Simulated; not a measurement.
Reactions of C2H8AlFSi (`CC[SiH](F)[AlH2]`).

Gas-phase electronic energies from the program, PBE0-D4/def2-TZVP geometries. CCSD(T)/CBS adds triple-zeta CCSD(T) − MP2 to the extrapolated MP2 energy (def2 sets, frozen cores). This one scheme is used for every species. DFT in def2-TZVPP. Elements past krypton have def2 core potentials. For Br, I outer-core shells are correlated without core-valence functions, which leaves a few kJ/mol of doubt a bond. Scalar relativity is left out up to krypton. One conformer a species, not always the lowest. Close contacts that the SMILES don't draw, and that count in the energies: F···Al 2.07 Å in `C[CH]([AlH2])[SiH2]F`.

| reaction | PBE0-D4 (kJ/mol) | HF/CBS(def2) (kJ/mol) | CCSD(T)/CBS(def2) (kJ/mol) |
| --- | --- | --- | --- |
| `CC[SiH](F)[AlH2]` + `CF` → `FC[SiH](F)[AlH2]` + `CC` | 15 | 14 | 17 |
| `CC[SiH](F)[AlH2]` + BH₃ → `B[SiH](F)CC` + `[AlH3]` | 13 | 9 | 11 |
| `CC[SiH](F)[AlH2]` + HI → `CC[SiH](F)I` + `[AlH3]` | -99 | -112 | -109 |
| `CC[SiH](F)[AlH2]` + `BBr` → `CC[SiH](F)Br` + `[BH2][AlH2]` | 4 | -12 | -1 |
| `CC[SiH](F)[AlH2]` → `F[SiH2][AlH2]` + `C=C` | 162 | 109 | 142 |
| `CC[SiH](F)[AlH2]` → `C[CH2][AlH2]` + `F[SiH]` | 222 | 189 | 205 |
| `CC[SiH](F)[AlH2]` → `C[CH]([AlH2])[SiH2]F` | -24 | -17 | -33 |
| `CC[SiH](F)[AlH2]` + `CN[SiH2]N` → `N[SiH2]N[CH2][AlH2]` + `CC[SiH2]F` | 14 | 4 | 5 |
| `CC[SiH](F)[AlH2]` + CH₃OH → `C[O][AlH2]` + `CC[SiH2]F` | -137 | -170 | -153 |
| `CC[SiH](F)[AlH2]` + SiH₄ → `CC[SiH](F)[SiH3]` + `[AlH3]` | -3 | -1 | -3 |

Largest T1 diagnostic: 0.015, for `F[SiH]`.

Wall-clock times of runs on species here (2 to 14 atoms): PBE0-D4/def2-TZVPP single point (24 runs), 0.35 to 6.5 s each on 2 to 4 threads; PBE0-D4/def2-TZVP vibrational analysis (19 runs), 3.5 s to 4.4 min each on 2 to 4 threads, plus one NVIDIA H100 GPU for one of the runs. They ran on various AMD EPYC, Arm Neoverse and Intel Xeon processors (where recorded). Some hosts and some GPUs were shared with other jobs. The program was a development build.
